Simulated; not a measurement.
Values are calculated unless marked as measured or tabulated.
All-electron atom: Pa XLIV in [Kr] 4d10 4f2.

Code: a radial shooting solver on a logarithmic mesh with Libxc functionals. Model: Dirac Kohn-Sham, PBE, spin-unpolarised, spherical densities, point nucleus; open shells are shared between the two j in proportion to 2j + 1.

Energy parts (eV):
total: -711809.16
kinetic: 874860.45
electron-nucleus: -1744373.32
Hartree: 168385.26
exchange-correlation: -10681.56

Orbitals (lengths in bohr, moments of r in powers of bohr; r(max) is where P^2 peaks; r(90%) holds 90 % of the orbital's charge):
| orbital | occ. | eigenvalue (eV) | r(90%) | <r^4> | r(max) | <r^2> |
|---|---|---|---|---|---|---|
| 1s1/2 | 2 | -114656.6 | 0.0256 | 2.070e-07 | 0.008271 | 0.0002695 |
| 2s1/2 | 2 | -22837.76 | 0.0908 | 0.00002827 | 0.04933 | 0.003980 |
| 2p1/2 | 2 | -22075.23 | 0.0788 | 0.00001625 | 0.03532 | 0.002751 |
| 2p3/2 | 4 | -18447.67 | 0.0922 | 0.00003016 | 0.04413 | 0.003918 |
| 3s1/2 | 2 | -7113.207 | 0.219 | 0.0009806 | 0.1389 | 0.02547 |
| 3p1/2 | 2 | -6772.092 | 0.211 | 0.0008326 | 0.1287 | 0.02290 |
| 3p3/2 | 4 | -5927.760 | 0.235 | 0.001290 | 0.1460 | 0.02881 |
| 3d3/2 | 4 | -5393.379 | 0.211 | 0.0008140 | 0.1124 | 0.02162 |
| 3d5/2 | 6 | -5220.977 | 0.217 | 0.0009223 | 0.1170 | 0.02318 |
| 4s1/2 | 2 | -3003.240 | 0.439 | 0.01624 | 0.3010 | 0.1075 |
| 4p1/2 | 2 | -2850.790 | 0.439 | 0.01602 | 0.2961 | 0.1058 |
| 4p3/2 | 4 | -2595.992 | 0.478 | 0.02259 | 0.3256 | 0.1263 |
| 4d3/2 | 4 | -2357.964 | 0.473 | 0.02119 | 0.3099 | 0.1198 |
| 4d5/2 | 6 | -2307.225 | 0.483 | 0.02317 | 0.3179 | 0.1255 |
| 4f5/2 | 0.857143 | -2016.373 | 0.453 | 0.01739 | 0.2601 | 0.1047 |
| 4f7/2 | 1.14286 | -2001.292 | 0.458 | 0.01807 | 0.2633 | 0.1070 |

The highest occupied level is 4f7/2 at -2001.3 eV. The density falls to 0.001 e/bohr^3 at r = 0.95 bohr. For comparison, the ionisation energy in NIST's Atomic Spectra Database is 2060 eV (theoretical). In exact Kohn-Sham theory the highest level is minus the ionisation energy, but local and semilocal functionals leave it too shallow, through self-interaction and a potential that decays too fast; potentials with the right tail come closer. Summed over all electrons, <r^2> = 2.843 bohr^2, which gives a Langevin (diamagnetic) susceptibility term of -2.25 x 10^-6 cm^3/mol.

Beside tabulated values, note that spin-unpolarised runs miss the spin-polarisation part of the exchange energy of open shells.

Timing: the calculation behind this took 0.13 s on one thread (processor not recorded).
